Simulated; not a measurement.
The numbers below are computed, except where a source is named.
Species: the livermorium ion Lv96+. Configuration: [Ar] 4s2 (not the ground configuration).

Level of theory: non-relativistic Kohn-Sham, PBE, spin-unpolarised, spherical densities, point nucleus; relativity is left out, which matters for an element this heavy (a radial shooting solver on a logarithmic mesh with Libxc functionals).

Energy parts (hartree):
total: -31506.6962
kinetic: 31505.7324
electron-nucleus: -65172.6692
Hartree: 2427.7197
exchange-correlation: -267.4791

Orbitals (lengths in bohr, moments of r in powers of bohr):
orbital  occ.  eigenvalue (hartree)      <r^2>      <r>       <r^4>
1s          2             -6320.556  0.0002262  0.01301   1.285e-07
2s          2             -1421.834   0.003352  0.05355  0.00001855
2p          6             -1398.082   0.002444  0.04504  0.00001130
3s          2             -588.3838    0.01769   0.1248   0.0004511
3p          6             -578.6807    0.01577   0.1170   0.0003723
4s          2             -318.3875    0.05855   0.2283    0.004667

The highest occupied level is 4s at -8663.8 eV. Virial ratio -V/T = 2.00003.

Time and hardware: the calculation behind this took 0.05 s of wall time on one thread (processor not recorded).
